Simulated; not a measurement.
Reactions of BH6NO2Si (`NB(O)O[SiH3]`).

Calculated with an electronic-structure code (gas phase, PBE0-D4/def2-TZVP geometries, no zero-point term in ΔE). CCSD(T)/CBS adds triple-zeta CCSD(T) − MP2 to the extrapolated MP2 energy (def2 sets, frozen cores). This one scheme is used for every species. Functionals use def2-TZVPP. B3LYP here is the variant with VWN-RPA as its local correlation; programs differ in this. For Br outer-core shells are correlated without core-valence functions, which leaves a few kJ/mol of doubt a bond. Scalar relativity is left out up to krypton. One conformer a species, not always the lowest.

```csv
reaction,CCSD(T)/CBS(def2) (kJ/mol)
`NB(O)O[SiH3]` + HBr → `OB(Br)O[SiH3]` + NH₃,10
`NB(O)O[SiH3]` + H₂ → `NBO[SiH3]` + H₂O,?
`NB(O)O[SiH3]` + `CSS` → `CSS[SiH3]` + `NB(O)O`,?
`NB(O)O[SiH3]` + HCl → `OB(Cl)O[SiH3]` + NH₃,6
`NB(O)O[SiH3]` + `OB(F)F` → `FB(F)O[SiH3]` + `NB(O)O`,?
`NB(O)O[SiH3]` + CH₃NH₂ → `CNB(N)O` + `O[SiH3]`,37
`NB(O)O[SiH3]` + H₂O → `NB(O)O` + `O[SiH3]`,9
`NB(O)O[SiH3]` + H–F → `OB(F)O[SiH3]` + NH₃,-47
`NB(O)O[SiH3]` + HCl → `NB(O)Cl` + `O[SiH3]`,27
`NB(O)O[SiH3]` + NH₃ → `NB(N)O[SiH3]` + H₂O,30
```

Question: Fill in the missing values. (Best estimate.)

Answer: the program gave: `NB(O)O[SiH3]` + H₂ → `NBO[SiH3]` + H₂O: +86.5 kJ/mol; `NB(O)O[SiH3]` + `CSS` → `CSS[SiH3]` + `NB(O)O`: +31.5 kJ/mol; `NB(O)O[SiH3]` + `OB(F)F` → `FB(F)O[SiH3]` + `NB(O)O`: +4.0 kJ/mol.

Largest T1 diagnostic: 0.012, for `FB(F)O[SiH3]`.

Wall times of runs on species here (2 to 12 atoms): PBE0-D4/def2-TZVPP single point (21 runs), 0.05 to 6 s each on 2 to 4 threads; PBE0-D4/def2-TZVP vibrational analysis (20 runs), 0.15 s to 4.2 min each on 2 to 4 threads, plus one NVIDIA H100 GPU for one of the runs. They ran on various AMD EPYC, Arm Neoverse and Intel Xeon processors (where recorded). Some hosts and some GPUs were shared with other jobs. The program was a development build.
